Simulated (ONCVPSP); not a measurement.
# Configuration tests for neptunium (ONCV)

```json
{"Element": "Np (Z = 93)", "Generator": "ONCVPSP 4.0.1", "Type": "optimised norm-conserving Vanderbilt (ONCV)", "Functional": "LDA (Perdew-Wang 92)", "Relativity": "scalar-relativistic", "Frozen core": "[Xe] 4f14 5d10", "Valence charge": "15", "Reference configuration": "5f4 6s2 6p6 6d1 7s1.75 (charge +0.25)", "Partial waves": "6s+7s: rc 2.65 bohr, ncon 3, nbas 7, qcut 3.7 1/bohr, 2 projectors; 6p: rc 1.90 bohr, ncon 4, nbas 8, qcut 4.1 1/bohr, 3 projectors, debl 3.9 Ha; 6d: rc 2.65 bohr, ncon 5, nbas 8, qcut 3.6 1/bohr, 2 projectors, debl 3.7 Ha; 5f: rc 1.25 bohr, ncon 3, nbas 6, qcut 8.6 1/bohr, 2 projectors, debl 3 Ha", "Local potential": "polynomial inside 1.10 bohr (lpopt 5, dvloc0 6 Ha)", "Core correction": "Teter function, fcfact 5.5, rcfact 1.1"}
```

Energies are relative to the spin-unpolarised reference configuration 5f4 6s2 6p6 6d1 7s1.75; without spin polarisation the order of configurations can differ from experiment.

Give the all-electron excitation energy and the error of the potential for: 5f4 6s2 6p6 6d1 7s2; 5f4 6s2 6p6 6d1 7s1; 5f4 6s2 6p6 6d1 7s0; 5f4 6s2 6p6 6d2 7s0.

```tsv
valence configuration	charge	ΔE all-electron (eV)	error AE − PS (meV)
5f4 6s2 6p6 6d1 7s2	0	-1.273	+0.7
5f4 6s2 6p6 6d1 7s1	+1	5.769	-3.7
5f4 6s2 6p6 6d1 7s0	+2	18.319	-15
5f4 6s2 6p6 6d2 7s0	+1	7.474	-25
```

Note: ghosts flagged at negative energy: s at -111.4 eV; GHOST(+) flagged for d at 135.9 eV, p at 222.7 eV. A true bound ghost makes a file unfit for plane-wave use.

Cost: the ONCVPSP run behind this took 5.2 s (wall time) on one thread (processor not recorded).
